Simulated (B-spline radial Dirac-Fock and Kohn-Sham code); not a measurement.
## Subshell cross sections of Es⁷⁺, photon energy 145 eV

System: einsteinium as Es⁷⁺, configuration [Rn] 5f6.

Input of the calculation (task.json; shells as n, l, electrons):

```json
{"items": [{
  "Z": 99,
  "q": 7,
  "cfg": [[1, 0, 2], [2, 0, 2], [2, 1, 6], [3, 0, 2], [3, 1, 6], [3, 2, 10], [4, 0, 2], [4, 1, 6], [4, 2, 10], [4, 3, 14], [5, 0, 2], [5, 1, 6], [5, 2, 10], [5, 3, 6], [6, 0, 2], [6, 1, 6]],
  "A": 252,
  "rrms": 5.8505,
  "do": ["binding", "quiet", "photo"],
  "hv": [52.6, 60, 60.9, 145.0, 355.0, 1000, 1486.9, 2984.4, 3290.0, 17479.3, 22600.0, 27500.0, 30000, 36400.0, 100000, 200000]
}]}
```

Command: `python xray_run.py task.json out`

Method: independent-particle photoionisation in a Dirac-Hartree-Slater potential with a Latter tail, all multipoles, thresholds from Dirac-Fock ΔSCF. Computed with a radial atomic solver. The asymmetry parameter β is from the dipole term alone. Kinetic energies are from the vacuum level. Open shells are spread statistically over j, without multiplet splitting.

| subshell | electrons | binding (eV) | kinetic (eV) | σ (kb) | β |
| --- | --- | --- | --- | --- | --- |
| 5f5/2 | 2.57 | 115.2 | 29.85 | 1400 | 0.49 |
| 5f7/2 | 3.43 | 112.9 | 32.12 | 1620 | 0.56 |
| 6p1/2 | 2 | 135.8 | 9.18 | 237 | 1.65 |
| 6p3/2 | 4 | 115.8 | 29.19 | 251 | -0.26 |

Branching ratios of the spin-orbit partners (statistical value in brackets): 5f 1.16 (1.33), 6p 1.06 (2.00).

At such low photon energies correlation between channels can change these cross sections by tens of per cent.
